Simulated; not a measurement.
The gradient vanishes at this geometry of SiH2(Me)2 (point group C2v).

```xyz
11

Si     0.0490    -0.5544    -0.4731
C      1.4720     0.6008    -0.0428
C     -1.5162    -0.1006     0.4697
H      0.4361    -1.9671    -0.1497
H     -0.2189    -0.4907    -1.9477
H      1.2201     1.6422    -0.2909
H      2.3819     0.3309    -0.5976
H      1.7035     0.5541     1.0314
H     -2.3420    -0.7800     0.2153
H     -1.8346     0.9246     0.2301
H     -1.3507    -0.1597     1.5554
```
Charge 0, spin multiplicity 1.

### Question
Is this stationary point a minimum or a saddle point for PBE-D3(BJ)/def2-TZVP, restricted? Give the evidence from the Hessian.

### Answer
Minimum. Vibrational wavenumbers (cm⁻¹): 151, 167, 201, 447, 564, 621, 640, 710, 833, 852, 862, 889 (the lowest ones). The finite-difference Hessian keeps the D3 coordination weights fixed.
